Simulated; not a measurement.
Gas-phase electronic energies from the program, PBE0-D4/def2-TZVP geometries. CBS: MP2 limit from def2 TZ/QZ plus the TZ coupled-cluster correction, frozen cores. Functionals use def2-TZVPP. Each species was taken in one conformer, which may not be the lowest.

Reaction (formal exchange of groups at the Si–C bond): `O=C[SiH](O)Cl` + `O[SiH](Cl)CCl` → `O[Si@@H](Cl)[Si@@H](O)Cl` + `O=CCCl`

CCSD(T)/CBS gives +15.7 kJ/mol.

(1) Another level gave +3.4 kJ/mol. Which?
A. HF/def2-TZVPP
B. PBE0-D4/def2-TZVPP
C. CCSD/def2-TZVPP
D. ωB97M-V/def2-TZVPP

Largest T1 diagnostic among the species: 0.014.

## Answers

(1) B. PBE0-D4 3.4, HF/def2-TZVPP 9.8, CCSD/def2-TZVPP 14.5, ωB97M-V 19.6 kJ/mol.

In def2-TZVPP, CCSD(T) changes the Hartree–Fock value by +5.3 kJ/mol (the triples alone add +0.6 kJ/mol) and MP2 changes it by +8.7 kJ/mol.

CCSD(T)/CBS has its own doubt, a few kJ/mol and more with outer-core shells, so smaller differences from it don't rank the levels.

Wall-clock times of runs on species here: PBE0-D4/def2-TZVP vibrational analysis (2 runs), 60 s to 1.8 min each. They ran on 2 threads of Arm Neoverse V2 or Intel Xeon Platinum 8581C. Shared hosts; development build.
